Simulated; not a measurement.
A series of barriers

Four-centre ligand exchange: in every member these bonds form or tighten: H–N, H–Si; these break or loosen: H–H, N–Si. Only the spectator groups change.

Gas-phase electronic energies, without zero-point energy, by CCSD(T) at an estimated basis limit (MP2 extrapolated from triple and quadruple zeta, plus CCSD(T) − MP2 in triple zeta); the program, def2-TZVPP and QZVPP, frozen cores, on PBE0-D4/def2-TZVP structures. Extrapolation: Hartree–Fock as exp(−7.88 √X), correlation as X^−2.97. All energies, in kJ/mol, count from the separated reactants, without counterpoise correction; the start and end structures are the complexes reached by relaxing down from the saddle, and deeper ones may exist. Brackets give SMILES, or, where every atom is bracketed, only which atoms are joined. Steps whose reference was doubtful or whose search ended elsewhere are left out.

| reactants | products | start structure | saddle | end structure | saddle by PBE0-D4/TZ |
| --- | --- | --- | --- | --- | --- |
| SiN₂H₆ ([NH2][SiH2][NH2]) + H₂ | SiNH₅ ([NH2][SiH3]) + NH₃ | -3.0 | 196.1 | 34.9 | 167.4 |
| CH₇NOSi ([CH3][O][SiH2][NH2]) + H₂ | CH₆OSi ([CH3][O][SiH3]) + NH₃ | -2.3 | 214.5 | 31.9 | 185.1 |
| CH₈N₂Si ([CH3][NH][SiH2][NH2]) + H₂ | SiNH₅ ([NH2][SiH3]) + CH₅N ([CH3][NH2]) | -3.5 | 202.4 | 24.4 | 175.8 |
| C₂H₉NSi (CN[SiH2]C) + H₂ | CH₆Si ([CH3][SiH3]) + CH₅N ([CH3][NH2]) | -3.6 | ? | 17.5 | 169.9 |
| C₂H₉NSi (CN(C)[SiH3]) + H₂ | C₂H₇N (CNC) + SiH₄ | -4.9 | 182.0 | 6.8 | 158.6 |

(1) Fit a straight line of the saddle against the PBE0-D4 saddle to the 4 complete rows, and use it to predict the missing value.

(2) How do the PBE0-D4 saddles lie against the coupled-cluster estimate?

No T1 diagnostic of these runs exceeds 0.012.

For scale, one of the runs: CCSD(T)/def2-TZVPP, 289 basis functions, launched by `dft run in.yaml --threads 8 --pin off --events-out ev --progress --plain --max-ram 19148MiB`. The run took 2 min on 8 CPU threads of an Arm Neoverse V1 (shared host), with 9 GiB of host memory at its peak.

Answers

(1) Means: x̄ = 171.7, ȳ = 198.8. Σ(x − x̄)(y − ȳ) = 456.8 and Σ(x − x̄)² = 386.5, so the slope is 1.182 (correlation 0.99). For x = 169.9: y = 198.8 + 1.182 × (169.9 − (171.7)) = 196.7 kJ/mol. The calculation gives 195.2 kJ/mol, so the line misses by 1.5 kJ/mol.

Above its own start structure that saddle lies 198.9 kJ/mol.

(2) All lower, by 23.5 to 29.4 kJ/mol.
